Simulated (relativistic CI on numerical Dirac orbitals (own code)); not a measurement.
## Level scheme of Cf50+

These numbers are calculated, not measured: Dirac-Coulomb-Breit CI, orbitals from a KLI potential per configuration, a model potential for QED, unscaled Slater integrals (own radial code, finite nucleus).

Configuration list (outside the closed core [Ar] 3d10): 4s2 4p6 4d10 4f2, 4s2 4p6 4d9 4f3, 4s2 4p5 4d10 4f3, 4s2 4p6 4d10 4f 5s, 4s2 4p6 4d10 4f 5p, 4s 4p6 4d10 4f3, 4s2 4p6 4d10 5s2, 4s2 4p6 4d9 4f2 5s, 4s2 4p6 4d10 4f 5d, 4s2 4p6 4d10 5s 5p, 4s2 4p6 4d10 4f 5f, 4s2 4p6 4d9 4f2 5p, 4s2 4p6 4d10 5p 5d, 4s2 4p6 4d10 4f 5g, 4s2 4p6 4d10 4f 6s, 4s2 4p5 4d10 4f2 5s, 4s2 4p6 4d10 4f 6p, 4s2 4p6 4d10 4f 6d, 4s2 4p6 4d10 4f 6f, 4s 4p6 4d10 4f 5s2, 4s2 4p6 4d10 4f 7s, 4s 4p6 4d10 4f2 5s, 4s2 4p6 4d10 4f 7p, 4s 4p6 4d10 4f 5p2, 4s2 4p6 4d10 5p2, 4s2 4p6 4d9 5s 5p2, 4s2 4p6 4d10 5s 5d, 4s2 4p6 4d9 5s2 5d, 4p6 4d10 4f4, 4p6 4d9 4f5, 4p5 4d10 4f5, 4p6 4d9 4f4 5s, 4s2 4p6 4d10 5d2, 4s2 4p6 4d9 5s 5d2, 4p6 4d10 4f2 5s2, 4p6 4d9 4f3 5s2, 4p5 4d10 4f3 5s2, 4p6 4d10 4f 5s2 5p. Double excitations out of closed p, d and f shells are left out; levels of such configurations are missing from the list, as are those of other unlisted configurations, and high levels can miss mixing partners. These lack a partner that the ground configuration has and come out too high: 4s2 4p6 4d9 4f2 5p, 4s2 4p5 4d10 4f2 5s.

The lowest level is 4s2 4p6 4d10 4f2 3H_4, with 80 % of that term; Hund's rules for 4s2 4p6 4d10 4f2 give 3H with J = 4, in agreement.

```tsv
No.	Configuration	Term	J	E (eV)	%	Next component (%)
1	4s2 4p6 4d10 4f2	3H	4	0.000	80	18 1G
2	4s2 4p6 4d10 4f2	3F	2	5.155	69	27 1D
3	4s2 4p6 4d10 4f2	3P	0	18.968	74	25 1S
4	4s2 4p6 4d10 4f2	3H	5	20.905	100	
5	4s2 4p6 4d10 4f2	1G	4	23.552	44	39 3F
6	4s2 4p6 4d10 4f2	3F	3	23.932	100	
7	4s2 4p6 4d10 4f2	1I	6	29.939	60	40 3H
8	4s2 4p6 4d10 4f2	3P	2	30.791	50	27 1D
9	4s2 4p6 4d10 4f2	3P	1	34.629	100	
10	4s2 4p6 4d10 4f2	3H	6	45.609	60	40 1I
11	4s2 4p6 4d10 4f2	3F	4	45.774	59	38 1G
12	4s2 4p6 4d10 4f2	3P	2	53.604	47	46 1D
13	4s2 4p6 4d10 4f2	1S	0	68.266	74	25 3P
14	4d9 4f3(4I°)	5H°	4	319.897	26	21 3G°
15	4d9 4f3(4I°)	5H°	3	320.613	39	24 5G°
16	4d9 4f3(4I°)	5G°	2	321.741	71	25 3F°
17	4d9 4f3(4I°)	5I°	5	322.976	22	22 3H°
18	4d9 4f3(4I°)	3L°	7	325.644	35	20 5L°
19	4d9 4f3(4I°)	3K°	6	325.684	23	21 3I°
20	4d9 4f3(2D°)	3D°	2	325.978	28	17 3P°
21	4d9 4f3(4F°)	5D°	1	327.913	25	24 3P°
22	4d9 4f3(2D°)	3G°	4	330.331	25	19 3F°
23	4d9 4f3(2D°)	3F°	3	332.265	25	22 3D°
24	4d9 4f3(4G°)	5D°	0	334.032	60	36 3P°
25	4d9 4f3(4I°)	5H°	5	338.764	40	18 5G°
26	4d9 4f3(4G°)	5G°	3	339.182	26	21 3F°
27	4d9 4f3(2F°)	3H°	5	340.366	22	16 3G°
28	4d9 4f3(4G°)	5D°	1	341.034	23	21 3P°
29	4d9 4f3(4I°)	5G°	4	341.149	19	17 3F°
30	4d9 4f3(4I°)	5I°	6	341.766	37	28 5H°
31	4d9 4f3(4F°)	5D°	3	341.962	31	21 5F°
32	4d9 4f3(2K°)	3H°	4	341.972	39	21 5G°
33	4s2 4p6 4d9 4f3	3D°	2	342.235	19	16 5F°
34	4d9 4f3(4I°)	5G°	3	342.290	42	23 3G°
35	4d9 4f3(4I°)	5L°	8	342.360	49	28 3L°
36	4d9 4f3(4I°)	5K°	7	343.508	42	17 5I°
37	4d9 4f3(2F°)	3G°	4	344.016	19	16 3H°
38	4d9 4f3(4I°)	3I°	5	345.000	31	24 3G°
39	4d9 4f3(4G°)	5D°	2	345.594	32	19 5P°
40	4d9 4f3(2G°)	3F°	3	346.285	33	20 3D°
41	4d9 4f3(2K°)	3H°	4	346.637	27	22 1G°
42	4d9 4f3(4F°)	5G°	5	346.807	30	23 3H°
43	4d9 4f3(2K°)	3M°	9	347.034	31	26 5L°
44	4d9 4f3(2G°)	3H°	6	347.238	32	19 3K°
45	4d9 4f3(4F°)	3F°	2	347.591	27	17 5S°
46	4d9 4f3(4S°)	5D°	4	348.301	27	22 3F°
47	4d9 4f3(2K°)	3I°	5	348.323	24	24 3H°
48	4d9 4f3(2K°)	3M°	10	348.792	42	25 3N°
49	4d9 4f3(4I°)	3L°	7	348.800	29	28 3I°
50	4d9 4f3(4I°)	3K°	6	349.226	25	24 3I°
51	4d9 4f3(2G°)	3I°	7	349.353	41	21 5H°
52	4d9 4f3(2H°)	3F°	2	349.501	35	23 5G°
53	4d9 4f3(4G°)	5D°	1	349.555	35	32 3D°
54	4d9 4f3(2K°)	1I°	6	350.534	22	21 3H°
55	4d9 4f3(4D°)	3P°	0	350.557	48	32 5D°
56	4d9 4f3(2K°)	3L°	8	350.703	33	32 3K°
57	4d9 4f3(4F°)	3H°	4	351.129	29	24 3F°
58	4d9 4f3(4F°)	3G°	3	351.682	23	19 3D°
59	4d9 4f3(4S°)	3D°	2	352.453	30	20 1D°
60	4d9 4f3(4F°)	5H°	6	352.740	27	23 3I°
61	4d9 4f3(4F°)	3H°	5	353.951	26	21 1H°
62	4d9 4f3(4F°)	3F°	2	354.263	40	19 5G°
63	4d9 4f3(2K°)	1L°	8	354.662	28	25 3K°
64	4d9 4f3(2G°)	3D°	1	355.417	50	22 5D°
65	4d9 4f3(2D°)	3S°	1	355.950	28	18 3P°
66	4d9 4f3(2I°)	3G°	3	356.005	39	14 1F°
67	4d9 4f3(2I°)	3H°	4	356.325	24	17 1G°
68	4d9 4f3(4G°)	5I°	6	356.521	38	28 3I°
69	4d9 4f3(4G°)	5D°	0	357.014	57	26 3P°
70	4d9 4f3(4F°)	3G°	4	357.556	19	17 3H°
```

Energies count from the lowest computed level; ° marks odd parity. Percentages are summed over parent terms; the parents shown are those of the largest component, closed shells are left out there.

The mean weight of the leading LS term, summed over parents, in these 70 levels is 40 %, and that of the leading jj configuration (from the same eigenvectors) 93 %, so jj coupling describes them better and the LS labels are nominal.

At this charge energies of transitions that change n are usually good to better than 1 %, and those within a shell (Δn = 0) to a few per cent.

LS names give the leading component of a level, which can be under half, so a name can repeat, a term be missing and a line seem to break the LS rules.

Run time: the calculation behind this took 8.7 s on one thread of Intel Xeon 6975P-C (Granite Rapids). The host was shared, so the time is rough.
